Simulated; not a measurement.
Two members of one family (Series BCl2X), computed with an electronic-structure code in the gas phase. The two geometries come from different levels. Binding counts from free atoms in the multiplicity of their measured ground term, without zero-point energy. The structures are stationary points that may keep the symmetry of their start.

First: BCl2(NCO) (singlet, charge 0, r2SCAN-D4/def2-SVP geometry).

| atom | x (Å) | y (Å) | z (Å) |
| --- | --- | --- | --- |
| B1 | 0.7843 | 0.2995 | 0.5435 |
| Cl2 | 0.5097 | 1.1205 | 2.0740 |
| Cl3 | 2.4309 | 0.0229 | -0.0037 |
| N4 | -0.3000 | -0.1316 | -0.2329 |
| C5 | -1.2513 | -0.4836 | -0.8758 |
| O6 | -2.1736 | -0.8277 | -1.5052 |

```csv
level,HOMO (eV),LUMO (eV),gap (eV),binding per atom (eV)
PBE-D4/def2-SVP,-7.35,-2.59,4.76,5.19
r2SCAN-D4/def2-TZVP,-7.91,-2.63,5.29,4.85
B3LYP-D4/def2-TZVP,-8.72,-2.18,6.55,4.77
HSE06-D4/def2-TZVP,-8.60,-2.38,6.22,4.86
LC-ωPBE/def2-TZVP,-11.76,0.22,11.97,4.78
```

Second: BCl2Me (singlet, charge 0, PBE-D4/def2-SVP geometry).

```
atom   x (Å)   y (Å)   z (Å)
  B1  -0.141   0.660  -0.434
 Cl2  -0.941   2.060   0.288
 Cl3   0.424   0.815  -2.100
  C4   0.095  -0.647   0.390
  H5   1.035  -0.515   0.974
  H6   0.236  -1.541  -0.248
  H7  -0.708  -0.832   1.130
```

Question: Estimate how these quantities change from the first to the second (second minus first).

Answer: 
```
              level  Δ HOMO (eV)  Δ LUMO (eV)  Δ gap (eV)  Δ binding per atom (eV)
    PBE-D4/def2-SVP         0.05         0.65        0.59                    -1.20
r2SCAN-D4/def2-TZVP         0.04         0.70        0.66                    -0.95
 B3LYP-D4/def2-TZVP         0.06         0.71        0.65                    -0.93
 HSE06-D4/def2-TZVP         0.06         0.71        0.65                    -0.97
  LC-ωPBE/def2-TZVP        -0.03         0.81        0.83                    -0.94
```

Run times: 16 timed runs behind this (inputs of 6 to 7 atoms) took 0.5 to 12 s of wall time each (median 1.9 s), on 4 threads of Arm Neoverse V2. For example: PBE-D4/def2-SVP single point (2 runs, 6 to 7 atoms), 0.5 to 0.65 s each; B3LYP-D4/def2-TZVP single point (2 runs, 6 to 7 atoms), 1.2 to 2 s each; PBE-D4/def2-SVP relaxation (7 atoms), 3.3 s; r2SCAN-D4/def2-SVP relaxation (6 atoms), 12 s. This isn't a like-for-like benchmark. The hosts were shared, so the times are rough. The program was a development build.
